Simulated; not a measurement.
## Ligand exchange: C3H7Br + SiH3(SnH3) → C3H10Si + SnH3Br

Species: C3H7Br (2-bromopropane) `CC(C)Br`, singlet; SiH3(SnH3), singlet; C3H10Si `CC(C)[SiH3]`, singlet; SnH3Br `[Br][SnH3]`, singlet. The partners trade Br for SiH3: C–Br and Sn–SiH3 bonds give way to C–SiH3 and Sn–Br.

Shapes, held fixed at every level: PBE0-D4/def2-TZVP. Programs: an electronic-structure code. The zero-point and thermal change to 298 K, harmonic and unscaled (PBE0-D4/def2-TZVP), is +0.7 kJ/mol.

```json
{"level": "B3LYP-D4/def2-TZVPP", "kind": "global hybrid", "ΔH(298 K) (kJ/mol)": "-99.3", "less CCSD(T)/def2-TZVPP": "-4.8", "core time (sum over the molecules)": "60 s"}
{"level": "BHLYP-D4/def2-TZVPP", "kind": "global hybrid", "ΔH(298 K) (kJ/mol)": "-107.6", "less CCSD(T)/def2-TZVPP": "-13.1", "core time (sum over the molecules)": "37 s"}
{"level": "PBE0-D4/def2-TZVPP", "kind": "global hybrid", "ΔH(298 K) (kJ/mol)": "-95.5", "less CCSD(T)/def2-TZVPP": "-1.0", "core time (sum over the molecules)": "36 s"}
{"level": "r2SCAN0-D4/def2-TZVPP", "kind": "global hybrid", "ΔH(298 K) (kJ/mol)": "-101.4", "less CCSD(T)/def2-TZVPP": "-6.9", "core time (sum over the molecules)": "59 s"}
{"level": "wB97M-V/def2-TZVPP", "kind": "range-separated hybrid", "ΔH(298 K) (kJ/mol)": "-103.6", "less CCSD(T)/def2-TZVPP": "-9.1", "core time (sum over the molecules)": "2.4 min"}
{"level": "CCSD/def2-SVP", "kind": "coupled cluster or CI", "ΔH(298 K) (kJ/mol)": "-105.0", "less CCSD(T)/def2-TZVPP": "-10.5", "core time (sum over the molecules)": "–"}
{"level": "CCSD(T)/def2-TZVPP", "kind": "coupled cluster or CI", "ΔH(298 K) (kJ/mol)": "-94.5", "less CCSD(T)/def2-TZVPP": "0.0", "core time (sum over the molecules)": "21 min"}
```

The highest level, CCSD(T)/def2-TZVPP, gives ΔH(298 K) = -94.5 kJ/mol; the levels span -107.6 to -94.5. The column of differences is taken from that level and isn't an error. No measured value is set beside it here. For atoms past krypton def2 sets carry core potentials with scalar relativity. Relativity is left out for Br unless named. Correlated rows may include outer-core shells of Br, Sn, which these sets cover unevenly. Core time is wall time times threads, on shared x86 and Arm servers, and rough.

Run times: 32 timed runs behind this (inputs of 5 to 14 atoms) took 1.5 s to 3.1 min of wall time each (median 5.1 s), on 2 to 4 threads of AMD EPYC 7B13 or Arm Neoverse V1 (where recorded). For example: PBE0-D4/def2-TZVPP single point (4 runs), 2 to 4 s each; BHLYP-D4/def2-TZVPP single point (4 runs), 2.2 to 4.2 s each; B3LYP-D4/def2-TZVPP single point (4 runs), 2.9 to 6.5 s each; r2SCAN0-D4/def2-TZVPP single point (4 runs), 3.8 to 7 s each; CCSD(T)/def2-TZVPP single point (4 runs), 13 s to 3.1 min each; PBE0-D4/def2-TZVP vibrational analysis (4 runs), 31 s to 2.5 min each. The times give a sense of scale, and aren't a controlled comparison. Some hosts were shared with other jobs. The program was a development build.
